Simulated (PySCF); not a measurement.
How methods differ on the excitation energy of Rn

Rn [Rn] (1S) → Rn [Xe] 4f14 5d10 6s2 6p5 7s1 (3P), as a difference of total energies. All numbers are calculated (PySCF 2.14, a scalar-relativistic core potential, in aug-cc-pVTZ-PP with ECP60MDF). Correlated levels: valence: 5s2 5p6 5d10 frozen. The calculations carry no spin-orbit coupling.

| method | excitation energy (eV) |
| --- | --- |
| UHF | 7.476 |
| LDA | 7.838 |
| PBE | 7.689 |
| PBE0 | 7.841 |
| r2SCAN | 7.957 |
| r2SCANh | 7.964 |
| BP86 | 7.725 |
| M06 | 7.638 |
| HSE06 | 7.809 |
| MP2 (valence) | 7.815 |
| SCS-MP2 (valence) | 7.865 |

Q: How much does correlation contribute at MP2 (valence)?

A: 7.815 − (7.476) = 0.339 eV, measured against UHF.

The promoted electron is Rydberg-like, and one or two diffuse shells describe it only roughly, which tends to raise the upper state.
